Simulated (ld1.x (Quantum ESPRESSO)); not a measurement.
**At (Z = 85): TM semilocal pseudisation with LDA (PZ), scalar-relativistic reference atom.**

- Element: At (Z = 85)
- Generator: ld1.x (Quantum ESPRESSO) 7.5
- Type: norm-conserving Troullier–Martins (semilocal form)
- Functional: LDA (PZ)
- Relativity: scalar-relativistic
- Frozen core: [Kr] 4d10 4f14 5s2
- Valence charge: 23
- Reference configuration: 5p6 5d10 6s2 6p4.5 (charge +0.5)
- Partial waves: 6s (bound): rc 1.35 bohr; 5p (bound): rc 0.85 bohr; 5d (bound): rc 1.10 bohr
- Local potential: the d channel
- Core correction: none

Occupied shells without a wave of their own: 6p. They enter only through the test configuration that unscreens the potential.

Poles of the logarithmic derivatives, all-electron (AE) and pseudo (PS). s: poles at no energy (AE) and 0.6 (PS) Ry. p: poles at -7.9 (AE) and -7.9 (PS) Ry. d: poles at -0.8 (AE) and -0.8 (PS) Ry. Test radius 1.49 bohr.

* Cutoffs needed: 260 Ry and over 300 Ry (the cutoffs (Ry, on a coarse ladder) from which the occupation-weighted sum of valence levels, in a spherical-Bessel basis at the reference potential, stays within 10 and 1 mRy of its value at 400 Ry)
* Ghost test: no extra level below or beside the all-electron valence levels (s, p, d tested); the semilocal form is local in each channel, so this says nothing of the separable form that plane-wave codes build from it (spherical-Bessel basis up to 400 Ry, 20 bohr box)
* Largest excitation error: -683 meV (all-electron minus pseudo) for 5p6 5d10 6s2 6p2, out of 7 test configurations

The calculation behind this took 1.7 s of wall time on one thread (processor not recorded).
